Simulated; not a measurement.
One start relaxed at several levels (unnamed code in 6-31G; correlated levels with the program's default frozen cores; the program runs restricted): PH5, start shape: square pyramidal.

```xyz
6

P      0.0000     0.0000    -0.0393
H      0.0000     0.0000     1.3601
H      1.3688     0.0000    -0.3302
H      0.0000     1.3688    -0.3302
H     -1.3688     0.0000    -0.3302
H      0.0000    -1.3688    -0.3302
```
Charge 0, spin multiplicity 1.

FCI started from a stationary point reached with frozen-core CCSD(T)/6-31G. The start has about C4v symmetry, which a relaxation tends to keep; saddle points are then followed down their imaginary modes, and whether a run stops on one can hang on numerical noise. Bonds are judged by distance (1.2 times the sum of covalent radii, 1.32 for bridging hydrogen, 1.5 where pieces are held stiffly; atoms across a flat four-ring of two O, N, S or halogen bridges, and doubly bridged s-block atoms, are not joined).

| level | first stationary point | lowering from it (kcal/mol) | final structure | point group | P–H bonds (Å) | lowest mode (cm⁻¹) | rough cost (core-s, shared machine) |
|---|---|---|---|---|---|---|---|
| HF | first-order saddle, 403i cm⁻¹ | 2.6 | same bonds, trigonal bipyramidal | D3h | 1.431 to 1.541 | 608 | 7 |
| PBE0 | first-order saddle, 175i cm⁻¹ | 1.1 | same bonds, trigonal bipyramidal | D3h | 1.459 to 1.547 | 463 | 10 |
| MP2 | first-order saddle, 269i cm⁻¹ | 1.6 | same bonds, trigonal bipyramidal | D3h | 1.456 to 1.549 | 518 | 8 |
| CCSD(T) | minimum | 0.0 | same bonds, square pyramidal | C4v | 1.439 to 1.535 | 196 | 6 |
| FCI | minimum | 0.0 | same bonds, square pyramidal | C4v | [?] | [?] | 5000 (from a pre-relaxed start) |

Question: Estimate the withheld FCI entries.

Answer: 
- FCI, P–H bonds (Å): 1.439 to 1.536
- FCI, lowest mode (cm⁻¹): 195

PBE0: Another start of this set ends 63.3 kcal/mol lower at this level (H3P + H2, closest contact P···H 3.36 Å; Cs).
CCSD(T): Another start of this set ends 0.32 kcal/mol lower at this level (trigonal bipyramidal; that end against this one: H–P 1.48/1.56 against 1.44/1.54 Å; sorted bond angles differing by up to 42°; D3h).
FCI: Another start of this set ends 0.31 kcal/mol lower at this level (trigonal bipyramidal; that end against this one: H–P 1.48/1.56 against 1.44/1.54 Å; sorted bond angles differing by up to 42°; D3h).
FCI: Full CI is exact only within this basis and frozen core, and gives the lowest state of the symmetry of its starting determinant.
